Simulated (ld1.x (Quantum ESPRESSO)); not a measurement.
Building the ultrasoft potential for titanium (PBEsol, scalar-relativistic).

* Element: titanium
* Generator: ld1.x (Quantum ESPRESSO) 7.5
* Type: ultrasoft
* Functional: PBEsol
* Relativity: scalar-relativistic
* Frozen core: [Ar]
* Valence charge: 4
* Reference configuration: 3d1 4s0 4p0 (charge +3)
* Partial waves: 4s (bound, empty): rcut 1.40, rcutus 1.95 bohr; 4s channel at 0.25 Ry: rcut 1.40, rcutus 1.95 bohr; 4p (bound, empty): rcut 1.75, rcutus 2.20 bohr; 4p channel at 1 Ry: rcut 1.75, rcutus 2.20 bohr; 3d (bound): rcut 1.10, rcutus 1.25 bohr; 3d channel at 2.2 Ry: rcut 1.10, rcutus 1.25 bohr; 4f channel at 0.05 Ry: rcut 1.85, rcutus 2.00 bohr; 4f channel at 1.5 Ry: rcut 1.85, rcutus 2.00 bohr
* Local potential: all-electron potential smoothed inside 1.30 bohr (lloc = -1)
* Core correction: Bessel-smoothed model core inside 0.90 bohr
* Augmentation charge: built from norm-conserving waves at rcut, not smoothed further

All-electron outer shells of the reference configuration (PBEsol, scalar-relativistic, ld1.x):

| shell | level (eV) | outermost node (bohr) | outermost maximum (bohr) |
| --- | --- | --- | --- |
| 3p | -70.81 | 0.37 | 0.89 |
| 3d | -34.64 | – | 0.92 |
| 4s | -26.17 | 1.20 | 2.39 |
| 4p | -20.65 | 1.29 | 2.71 |

(1) Is the overlap operator S = 1 + Σ q|β⟩⟨β| positive definite (Bessel basis up to 400 Ry)?

Results:

(1) No: its lowest eigenvalue is -0.048, in the s channel, so the generalised eigenproblem breaks down once the basis is large enough.

Its largest configuration-test error is +3341 meV (3d2 4s0 4p1), which is poor. 5 of 7 tests not solved or not reliable. Not counted: 3d3 4s1 4p0 (solver errors, printed error -87.0 eV); 3d2 4s2 4p0 (solver errors, printed error -75.4 eV); 3d1 4s2 4p0 (solver errors, printed error -39.0 eV); 2 more.

A Bessel basis up to 400 Ry misses an occupied level by 0.24 Ry, so cutoffs and ghosts were not judged. Its overlap operator is not positive definite in a basis up to 400 Ry (lowest eigenvalue s -0.05), so the file is unfit for use: the generalised eigenproblem breaks down once the basis is large enough, and its test numbers describe a broken file.

Run time: the run behind this took 5.7 s (wall time) on one thread (processor not recorded).
